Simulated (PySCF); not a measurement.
## A single-point calculation

[Ce(Cp)Cl2]+ (singlet). PySCF 2.14.0, RKS B3LYP, Ce def2-SVP with ECP28, C def2-SVP, H def2-SVP, Cl def2-SVP; non-relativistic Hamiltonian with scalar-relativistic core potentials where named; density fitting; no spin-orbit coupling. Purpose: level B3LYP.

```python
mol = gto.M(atom='''
Ce    -0.00443    -0.02178    -0.25082
C      1.16558     0.30968     2.12112
C      0.06318     1.19980     2.10350
C     -1.12595     0.42965     2.12374
C     -0.75772    -0.93902     2.12942
C      0.65624    -1.01287     2.12615
H      2.22075     0.59074     2.12533
H      0.12065     2.29130     2.11062
H     -2.14629     0.81899     2.13026
H     -1.44749    -1.78639     2.14593
H      1.25356    -1.92787     2.14184
Cl     2.04203     0.02315    -1.57276
Cl    -2.04002     0.02462    -1.58945''',
    basis={'Ce': 'def2-SVP', 'C': 'def2-SVP', 'H': 'def2-SVP', 'Cl': 'def2-SVP'},
    ecp={'Ce': 'def2-SVP'},
    charge=1, spin=0)
mf = dft.RKS(mol, xc='B3LYP')
mf.grids.atom_grid = (75, 302)  # f atoms: unpruned, at least (60, 302)
mf = mf.density_fit()  # fitting sets: Ce def2-universal-JKFIT, C def2-universal-JKFIT, H def2-universal-JKFIT, Cl def2-universal-JKFIT
mf.conv_tol = 1e-08; mf.max_cycle = 55
mf.kernel(dm0)  # dm0: converged density of the relaxed state
mf.nuc_grad_method().kernel()
```

Run from Python with OMP_NUM_THREADS=4; the lines above give its settings. Where DIIS fails, smearing, a level shift and second-order steps follow.
It took 59 s on 4 threads of Intel(R) Xeon(R) Processor @ 2.50GHz (Skylake/Cascade Lake), with other jobs on the host, from an already converged density.

Problem. Where do the frontier levels lie, over both spins?

Solution. HOMO -12.00 eV, LUMO -9.12 eV. 

Problem. What are the Mulliken charges and spins?

Solution. 
```
atom  charge (e)  spin (e)
 Ce1       0.991     0.000
  C2       0.004     0.000
  C3      -0.070     0.000
  C4      -0.002     0.000
  C5      -0.038     0.000
  C6      -0.046     0.000
  H7       0.081     0.000
  H8       0.078     0.000
  H9       0.081     0.000
 H10       0.079     0.000
 H11       0.079     0.000
Cl12      -0.120     0.000
Cl13      -0.119     0.000
```

Problem. What forces act on the atoms (eV/Å)?

Solution. 
```
Ce   0.00 -0.04 -0.27
C    0.25  0.09  0.14
C    0.01  0.27  0.13
C   -0.23  0.12  0.14
C   -0.14 -0.22  0.15
C    0.11 -0.24  0.14
H   -0.02  0.00  0.01
H    0.00 -0.01  0.00
H    0.01  0.00  0.01
H    0.01  0.01  0.01
H   -0.01  0.01  0.01
Cl   0.33  0.01 -0.23
Cl  -0.33  0.01 -0.23
```
Forces carry noise of the integration grid, about 0.01 to 0.03 eV/Å.

The geometry was relaxed with PBE0 (Ce def2-SVP with ECP28, C def2-SVP, H def2-SVP, Cl def2-SVP).
